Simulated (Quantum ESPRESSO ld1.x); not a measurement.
Problem. These are the eigenvalues of the occupied orbitals of an atom or ion with whole-number occupations (eV). All-electron calculation, scalar-relativistic Kohn-Sham, exchange-only LDA, spin-polarised, spherical densities, point nucleus. Program: ld1.x of Quantum ESPRESSO 7.5.

orbital  eigenvalue
1s up       -115105
1s down     -115076
2s up      -27280.7
2p up      -24164.3
2p down    -24134.2
3s up      -11219.0
3s down    -11212.1

Which element is it, and in what charge state? The configuration may be excited. Open shells, if any, are filled with parallel spins first.

Solution. Z = 89, actinium, charge +78: Ac78+ in [He] 2s1 2p6 3s2. The list shows which subshells hold electrons but not how many an open one holds; the 1s level, -4230 hartree, gives Z - s = 92.0 by -(Z - s)^2/2, which with screening and relativity narrows Z to a few neighbours, and the depths of the outer levels then fix element, charge and occupations together.

Timing: the calculation behind this took 0.89 s (wall time) on one thread (processor not recorded).
